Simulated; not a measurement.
Species: Gd. Configuration: [Kr] 4d10 4f7 5s2 5p5.75 5d1 6s2 6p0.25 (fractional occupations, a model configuration).

Method: scalar-relativistic Kohn-Sham, exchange-only PBE, spin-polarised, spherical densities, point nucleus; open shells are filled with parallel spins first (spin-orbit coupling, left out, can overturn this in heavy ions); computed with a radial shooting solver on a logarithmic mesh with Libxc functionals.

Energy parts (Ry):
part                   energy
total             -22535.3833
kinetic            24207.6049
electron-nucleus  -54982.6338
Hartree             8730.1771
exchange            -490.5315

Orbitals (lengths in bohr, moments of r in powers of bohr; r(90%) holds 90 % of the orbital's charge):
orbital,occ.,eigenvalue (Ry),r(90%)
1s up,1,-3682.721,0.0396
1s down,1,-3682.720,0.0396
2s up,1,-608.0283,0.144
2s down,1,-608.0219,0.144
2p up,3,-541.0486,0.134
2p down,3,-541.0434,0.134
3s up,1,-134.8289,0.359
3s down,1,-134.6266,0.358
3p up,3,-114.0844,0.364
3p down,3,-113.8826,0.363
3d up,5,-86.69112,0.345
3d down,5,-86.53551,0.344
4s up,1,-27.32386,0.794
4s down,1,-26.83693,0.794
4p up,3,-20.48782,0.851
4p down,3,-20.00356,0.851
4d up,5,-11.03655,0.955
4d down,5,-10.55480,0.957
5s up,1,-3.79010,1.90
5s down,1,-3.48559,1.94
5p up,3,-2.11209,2.26
5p down,2.75,-1.86656,2.33
4f up,7,-0.81479,1.45
4f down,0,-0.37280,1.57
6s up,1,-0.31486,5.74
6s down,1,-0.24751,6.23
5d up,1,-0.23290,4.27
5d down,0,-0.11394,5.20
6p up,0.25,-0.09781,8.98
6p down,0,-0.06423,10.00

The highest occupied level is 6p up at -1.331 eV. The configuration is held as typed, so some empty levels lie below it. Summed over all electrons, <r^2> = 90.76 bohr^2, which gives a Langevin (diamagnetic) susceptibility term of -71.9 x 10^-6 cm^3/mol. Spin moment in Bohr magnetons: 8.5. The density falls to 0.001 e/bohr^3 at r = 5.30 bohr.

Run time: the calculation behind this needed 0.29 s (wall time) on one thread (processor not recorded).
